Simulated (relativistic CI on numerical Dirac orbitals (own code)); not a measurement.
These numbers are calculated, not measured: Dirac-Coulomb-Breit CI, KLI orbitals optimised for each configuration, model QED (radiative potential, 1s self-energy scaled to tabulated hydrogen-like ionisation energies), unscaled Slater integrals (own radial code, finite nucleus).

The strongest absorption lines from the ground level of an ion, among the configurations computed and to levels below about 3570 eV (vacuum wavelength in nm, gf): 0.34879 (0.97), 0.34906 (0.59), 0.98296 (0.97), 1.0212 (0.97), 2.1087 (0.46), 2.1136 (0.83), 2.1248 (0.89), 2.1258 (0.47).

(1) Which ion is it?
A. Ac⁶⁹⁺
B. Md⁸¹⁺
C. Ac⁷¹⁺
D. Ir⁵⁷⁺

## Answers

(1) A. Ac⁶⁹⁺ has 20 electrons and the ground level 3s2 3p6 3d2 3F_2; the strongest line goes to 3s2 3p5 3d2 4s 3G°_3. The pattern of lines fixes the number of electrons, and along that sequence the line energies rise steadily with the charge (about as its square where n changes within one kind of shell, about linearly where n is kept but much faster in heavy ions where fine structure, which grows about as Z⁴, sets the gap, and irregularly where shells cross), which fixes Z. Configurations outside the model, such as inner-shell arrays, can give stronger lines. At this charge energies of transitions that change n are usually good to better than 1 %, and those within a shell (Δn = 0) to a few per cent.

LS names give the leading component of a level, which can be under half, so a name can repeat, a term be missing and a line seem to break the LS rules.

The run behind this needed 1.1 s of wall time on one thread of Arm Neoverse V1. The host was shared with other jobs.
